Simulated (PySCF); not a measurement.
The aim was a calculation of C$_{2}$H$_{6}$AlCl, triplet, geometry from GFN2-xTB (such geometries of metal compounds can be far from the true shape) (a higher spin typed on purpose: for a closed-shell molecule this is an excited state) with PySCF with CASSCF/STO-3G and 8 active electrons.

PySCF was given this input:
```python
from pyscf import gto, scf, mcscf
import numpy

mol = gto.M(
    atom='''
Al    0.276644    0.586457    0.375572
C     1.863660   -0.794245   -0.105237
H     1.489105   -1.747249   -0.464646
H     2.529270   -0.921512    0.739575
H     2.356702   -0.253988   -0.908819
C    -0.268380   -0.980235    1.755631
H    -0.480174   -1.919041    1.254162
H    -1.178683   -0.562400    2.176905
H     0.490881   -1.099333    2.518703
Cl   -1.080891    0.560380   -1.182393
''',
    basis='sto-3g',
    charge=0,
    spin=2,
    verbose=4,
)

mf = scf.ROHF(mol)
mf.kernel()
mc = mcscf.CASSCF(mf, 35, 8)
mc.fix_spin_(ss=2.0)
mc.kernel()
occ = numpy.linalg.eigvalsh(mc.fcisolver.make_rdm1(mc.ci, mc.ncas, mc.nelecas))[::-1]
ss = mc.fcisolver.spin_square(mc.ci, mc.ncas, mc.nelecas)[0]
print('natural occupations', occ.round(4), ' <S^2>', round(ss, 4))
```

The log (banner, timings and long lists left out):

```

******** <class 'pyscf.scf.rohf.ROHF'> ********
method = ROHF
initial guess = minao
damping factor = 0
level_shift factor = 0
DIIS = <class 'pyscf.scf.diis.CDIIS'>
diis_start_cycle = 1
diis_space = 8
diis_damp = 0
SCF conv_tol = 1e-09
SCF conv_tol_grad = None
SCF max_cycles = 50
direct_scf = True
direct_scf_tol = 1e-13
num. doubly occ = 23  num. singly occ = 2
Set gradient conv threshold to 3.16228e-05
init E= -771.393975726542
  HOMO = -0.0258913410971474  LUMO = 0.348579825441467  gap/eV = 10.18988
cycle= 1 E= -771.812626283823  delta_E= -0.419  |g|=  0.2  |ddm|= 2.52
  HOMO = 0.026088490163288  LUMO = 0.46593845462101  gap/eV = 11.96893
cycle= 2 E= -771.847092438277  delta_E= -0.0345  |g|= 0.0463  |ddm|= 0.475
  HOMO = 0.0349606652654471  LUMO = 0.470467579852743  gap/eV = 11.85075
cycle= 3 E= -771.849710754232  delta_E= -0.00262  |g|= 0.0133  |ddm|= 0.155
  HOMO = 0.031023121013512  LUMO = 0.466871201343362  gap/eV = 11.86003
cycle= 4 E= -771.849995401546  delta_E= -0.000285  |g|= 0.00482  |ddm|= 0.0456
  HOMO = 0.031486588525911  LUMO = 0.46758545070497  gap/eV = 11.86685
cycle= 5 E= -771.850060380226  delta_E= -6.5e-05  |g|= 0.00166  |ddm|= 0.024
  HOMO = 0.0317354358618414  LUMO = 0.46795337897568  gap/eV = 11.87009
cycle= 6 E= -771.850069335875  delta_E= -8.96e-06  |g|= 0.00038  |ddm|= 0.00996
  HOMO = 0.0316125447723096  LUMO = 0.467869634811136  gap/eV = 11.87116
cycle= 7 E= -771.850069719036  delta_E= -3.83e-07  |g|= 7.9e-05  |ddm|= 0.00235
  HOMO = 0.0316267219625542  LUMO = 0.467886758021806  gap/eV = 11.87124
cycle= 8 E= -771.850069727751  delta_E= -8.72e-09  |g|= 1.42e-05  |ddm|= 0.000263
  HOMO = 0.0316284459722007  LUMO = 0.467887941560166  gap/eV = 11.87123
cycle= 9 E= -771.85006972809  delta_E= -3.39e-10  |g|= 2.94e-06  |ddm|= 6.31e-05
  HOMO = 0.0316283509531198  LUMO = 0.467887937889919  gap/eV = 11.87123
Extra cycle  E= -771.850069728098  delta_E= -7.5e-12  |g|= 8.18e-07  |ddm|= 8.07e-06
converged SCF energy = -771.850069728098
Traceback (most recent call last):
  File "input.py", line 27, in <module>
    mc.kernel()
  File "site-packages/pyscf/mcscf/mc1step.py", line 870, in kernel
  File "site-packages/pyscf/mcscf/casci.py", line 878, in check_sanity
AssertionError
```

Question: What went wrong, and how is it mended?

Answer: The active space reaches past the basis: STO-3G gives this molecule only 34 orbitals, 20 of them core, and 35 active ones were asked for. The run stops with an error: `AssertionError`. Mend: an active space that fits, here 7 orbitals.
```diff
 mf.kernel()
-mc = mcscf.CASSCF(mf, 35, 8)
+mc = mcscf.CASSCF(mf, 7, 8)
 mc.fix_spin_(ss=2.0)
```
The mended run converges to -771.88749 Eh.
